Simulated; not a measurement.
The numbers below are computed, except where a source is named.
All-electron atom: Ni V in [Ar] 3d6 (the NIST ground configuration).

Code: a radial shooting solver on a logarithmic mesh with Libxc functionals. Model: non-relativistic Kohn-Sham, LDA (Slater exchange, Perdew-Wang correlation), spin-unpolarised, spherical densities, point nucleus.

Energy parts (eV):
part                      energy
total                 -40845.562
kinetic                40802.702
electron-nucleus      -96052.832
Hartree                15991.736
exchange-correlation   -1587.168

Orbitals (lengths in bohr, moments of r in powers of bohr; r(90%) holds 90 % of the orbital's charge):
| orbital | occ. | eigenvalue (eV) | r(90%) | <r^2> | <r^4> |
|---|---|---|---|---|---|
| 1s | 2 | -8169.808 | 0.0978 | 0.004042 | 0.00004163 |
| 2s | 2 | -1026.057 | 0.385 | 0.07296 | 0.009229 |
| 2p | 6 | -905.0497 | 0.355 | 0.05766 | 0.006709 |
| 3s | 2 | -169.4377 | 1.10 | 0.6283 | 0.6303 |
| 3p | 6 | -132.1103 | 1.17 | 0.6801 | 0.7875 |
| 3d | 6 | -69.1717 | 1.39 | 0.8688 | 1.619 |

The highest occupied level is 3d at -69.172 eV. For comparison, the ionisation energy in NIST's Atomic Spectra Database is 76.1 eV (semi-empirical). In exact Kohn-Sham theory the highest level is minus the ionisation energy, but local and semilocal functionals leave it too shallow, through self-interaction and a potential that decays too fast; potentials with the right tail come closer. The electron density at the nucleus is 1.488e+04 e/bohr^3.

Beside tabulated values, note that spin-unpolarised runs miss the spin-polarisation part of the exchange energy of open shells.

Cost: the calculation behind this took 0.11 s on one thread (processor not recorded).
